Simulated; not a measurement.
One change: `[NH2][Ga]([F])[F]` becomes `C[Se][Ga]([F])[F]`.

PBE0-D4/def2-TZVP geometries, multiplicity 1. Each molecule was computed in one conformer, which needn't be the lowest.

Scalar relativity is left out up to krypton. Spin–orbit coupling is left out; it splits and shifts lone-pair levels of the heavy atoms by tenths of an eV.

```csv
property,`[NH2][Ga]([F])[F]`
"ideal-gas entropy at 298 K and 1 bar (rigid rotor, harmonic PBE0-D4/def2-TZVP) / J/(mol·K)",322
LUMO energy (B3LYP/def2-TZVPP) / eV,-1.55
HOMO energy (ωB97M-V/def2-TZVPP) / eV,-10.74
HOMO–LUMO gap (PBE/def2-TZVPP) / eV,4.74
LUMO energy (PBE/def2-TZVPP) / eV,-2.12
size of the dipole moment (B3LYP/def2-TZVPP) / D,3.30
```

(1) Give the same properties after the change, and the shifts. (Estimate.)

Results:

(1) The calculation gave: 
```tsv
property	`C[Se][Ga]([F])[F]`	shift
ideal-gas entropy at 298 K and 1 bar (rigid rotor, harmonic PBE0-D4/def2-TZVP) / J/(mol·K)	398	76
LUMO energy (B3LYP/def2-TZVPP) / eV	-1.88	-0.33
HOMO energy (ωB97M-V/def2-TZVPP) / eV	-9.70	1.04
HOMO–LUMO gap (PBE/def2-TZVPP) / eV	3.95	-0.79
LUMO energy (PBE/def2-TZVPP) / eV	-2.44	-0.32
size of the dipole moment (B3LYP/def2-TZVPP) / D	3.40	0.10
```

With PBE0 the HOMO rises by 0.77 eV and the LUMO falls by 0.38 eV, so the gap narrows by about 1.15 eV. PBE moves the HOMO by 0.46 eV and ωB97M-V by 1.04 eV. The zero-point energy changes by 33.6 kJ/mol with +6 modes. Dipoles are sizes alone; their direction can turn. Modes under 60 cm⁻¹, often nearly free rotors, make the harmonic entropy too high.

B3LYP here is the variant with VWN-RPA as its local correlation; programs differ in this.

Positive LUMOs are unbound, so they and the gaps depend on the basis.

Wall times of runs on species here (6 to 8 atoms): PBE0-D4/def2-TZVPP single point (2 runs), 2.6 to 4.6 s each; B97M-V/def2-TZVPP single point (2 runs), 7 to 13 s each; wB97M-V/def2-TZVPP single point (2 runs), 9 to 16 s each; PBE0-D4/def2-TZVP relaxation (2 runs), 24 to 43 s each; PBE0-D4/def2-TZVP vibrational analysis (2 runs), 1.8 to 3 min each. They ran on 2 to 4 threads of Arm Neoverse V1 (where recorded). Some hosts were shared, and the program was a development build.
